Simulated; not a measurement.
`[F][Mo]([F])(=[S])([Cl])[Cl]` + `COCSC` → `C[O][Mo]([F])(=[S])([Cl])[Cl]` + `CSCF`  (formal exchange of groups at a Mo–F bond)

Program: an electronic-structure code. Geometries: PBE0-D4/def2-TZVP. ΔE: electronic, gas phase. CBS: MP2 limit from def2 TZ/QZ plus the TZ coupled-cluster correction, frozen cores. Functionals use def2-TZVPP. def2 core potentials past Kr. For Mo outer-core shells are correlated without core-valence functions, which leaves a few kJ/mol of doubt a bond. One conformer a species, not always the lowest.

| species | ωB97M-V energy (Eh) |
| --- | --- |
| `[F][Mo]([F])(=[S])([Cl])[Cl]` | -1586.61309 |
| `COCSC` | -592.50474 |
| `C[O][Mo]([F])(=[S])([Cl])[Cl]` | -1601.87152 |
| `CSCF` | -577.24171 |

Q: Work out ΔE.

A: ΔE = (-1601.87152) + (-577.24171) − (-1586.61309) − (-592.50474) = 0.00460 Eh = +2.9 kcal/mol. CCSD(T)/CBS gives +0.9 kcal/mol.

Largest T1 diagnostic among the species: 0.024, so the coupled-cluster value is less sure than usual.

In def2-TZVPP, CCSD(T) changes the Hartree–Fock value by −1.5 kcal/mol (the triples alone add −0.6 kcal/mol) and MP2 changes it by −2.8 kcal/mol. Leaving LDA and LC-ωPBE aside and taking each functional with its dispersion term where it has one, the values, not all of them listed here, spread over 2.0 kcal/mol, from B2PLYP to B97M-V.

Wall-clock times of runs on species here: CCSD(T)/def2-TZVPP single point (4 runs), 20 s to 5.5 min each. They ran on 2 to 4 threads of various AMD EPYC and Arm Neoverse processors, plus one NVIDIA H100 GPU for one of the runs. Shared hosts and GPUs; development build.
